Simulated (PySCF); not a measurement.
Ranking problems on computed properties.

All species are isolated and taken at one optimised geometry, non-relativistic unless stated. Electronic properties by PySCF.

Dipoles, sizes and rotational constants follow the conformer. The torsions of the flexible species, by atom-mapped SMILES:
- `[H]/[N:1]=[CH:2]\[C@@H:3]1[CH2:4][CH2:5][C@H:6]1[F:7]`: N1–C2–C3–C4 -25°
- `[CH2:1]=[C:2](/[CH:3]=[CH:4]/[CH3:5])[CH:6]1[CH2:7][CH2:8]1`: C1–C2–C3–C4 -178°, C1–C2–C6–C7 35°
- `[CH3:1][CH2:2][C:3]1=[CH:4][CH:5]=[CH:6][CH2:7][CH2:8]1`: C1–C2–C3–C4 -111°
- `[CH2:1]=[CH:2][C@@H:3]([F:4])/[CH:5]=[N:6]\[CH3:7]`: C1–C2–C3–F4 -14°, C2–C3–C5–N6 78°
- `[CH2:1]=[CH:2][CH2:3][CH2:4][CH:5]=[C:6]1[CH2:7][CH2:8]1`: C1–C2–C3–C4 118°, C2–C3–C4–C5 -64°, C3–C4–C5–C6 -118°
- `[CH3:1][NH:2][SiH2:3][N:4]([SiH3:5])[SiH3:6]`: C1–N2–Si3–N4 177°, N2–Si3–N4–Si5 -63°
- `[CH:1]#[C:2]/[CH:3]=[CH:4]/[CH2:5][CH2:6][CH2:7][CH3:8]`: C3–C4–C5–C6 118°, C4–C5–C6–C7 179°, C5–C6–C7–C8 180°
- `[CH3:1][CH2:2][S@@:3]([CH3:4])=[O:5]`: C1–C2–S3–C4 -172°
- `[CH2:1]=[CH:2]/[CH:3]=[CH:4]/[CH2:5][CH2:6][CH:7]=[CH2:8]`: C1–C2–C3–C4 179°, C3–C4–C5–C6 -120°, C4–C5–C6–C7 67°, C5–C6–C7–C8 120°

The conformers of `CC1=C[C@@H]2CC[C@H]1C2` and `C#CCC1CCCC1` aren't listed.

Task: Rank by lowest triplet excitation (Tamm–Dancoff), lowest first (TDA PBE0/def2-SVPD at GFN2-xTB geometries).
A. `CC1=C[C@@H]2CC[C@H]1C2`
B. `C/N=C1/CC[C@@H]1F`
C. `CCC1=CC=CCC1`
D. `C1C(C(/C=C/C)=C)C1`
E. `[H]/N=C\[C@@H]1CC[C@H]1F`
F. `CC1=CC=CC1(C)C`

Result: C (2.83 eV), F (2.97 eV), D (3.19 eV), B (3.81 eV), A (4.15 eV), E (4.35 eV).

Task: Rank by dipole moment, lowest first (PBE0/def2-SVPD at GFN2-xTB geometries).
A. `[C@@H]1(CC/C1=N/C)F`
B. `CC1=CC=CC1(C)C`
C. `CN[SiH2]N([SiH3])[SiH3]`
D. `C=CCCC=C1CC1`
E. `[H]/N=C\[C@@H]1CC[C@H]1F`
F. `[O-][n+]1ccccc1Cl`
G. `C=C[C@@H](F)/C=N\C`

Result: D (0.45 D), B (0.63 D), C (1.27 D), A (1.59 D), G (2.13 D), E (2.29 D), F (4.67 D).

Task: Rank by HOMO–LUMO gap, lowest first (PBE0/def2-SVPD at GFN2-xTB geometries).
A. `C#CCC1CCCC1`
B. `C(C)CC/C=C/C#C`
C. `CN[SiH2]N([SiH3])[SiH3]`
D. `C1(C(C)(C)C=CC=1)C`
E. `C=C(/C=C/C)C1CC1`
F. `C=C[C@@H](F)/C=N\C`

Result: D (5.62 eV), E (5.85 eV), B (6.12 eV), F (6.48 eV), C (6.81 eV), A (8.33 eV).

Task: Give the two extremes of that set in kcal/mol.

Result: `CC1=CC=CC1(C)C`: 130 kcal/mol; `C#CCC1CCCC1`: 192 kcal/mol.

Task: Rank by HOMO energy, lowest first (PBE0/def2-SVPD at GFN2-xTB geometries).
A. `CC1=C[C@@H]2CC[C@H]1C2`
B. `CC1=CC=CC1(C)C`
C. `C#CCC1CCCC1`
D. `C/N=C1/CC[C@@H]1F`
E. `CN[SiH2]N([SiH3])[SiH3]`
F. `C=C(/C=C/C)C1CC1`

Result: C (-7.69 eV), D (-7.00 eV), E (-6.83 eV), A (-6.51 eV), F (-6.41 eV), B (-6.01 eV).

Task: Rank by smallest rotational constant, highest first (GFN2-xTB).
A. `CC[S@@](C)=O`
B. `C/N=C1/CC[C@@H]1F`
C. `C(/C(C1CC1)=C)=C\C`
D. `CC1=CC=CC1(C)C`
E. `C=C/C=C/CCC=C`

Result: A (2.339 GHz), D (1.644 GHz), B (1.594 GHz), C (0.995 GHz), E (0.743 GHz).

Task: By how much do the two ends of that ranking differ?

Result: By 1.596 GHz, between `CC[S@@](C)=O` and `C=C/C=C/CCC=C`.

Task: Rank by lowest singlet excitation, highest first (TDDFT PBE0/def2-SVPD at GFN2-xTB geometries).
A. `C#C/C=C/CCCC`
B. `C(#C)CC1CCCC1`
C. `CC1=C[C@@H]2CC[C@H]1C2`
D. `C1C(C1)=CCCC=C`
E. `C/N=C1/CC[C@@H]1F`
F. `[H]/N=C\[C@@H]1CC[C@H]1F`
G. `CCC1=CC=CCC1`

Result: B (6.68 eV), D (6.36 eV), C (6.18 eV), A (5.50 eV), F (5.20 eV), G (4.68 eV), E (4.54 eV).

Task: Give the two extremes of that set as wavelengths.

Result: `C/N=C1/CC[C@@H]1F`: 273 nm; `C#CCC1CCCC1`: 186 nm.

Timing: 14 timed runs behind this (inputs of 12 to 20 atoms) needed 21 to 91 s of wall time each (median 47 s), on one thread of various AMD EPYC, Arm Neoverse and Intel Xeon processors (where recorded). Some hosts were shared with other jobs, which can slow a run.
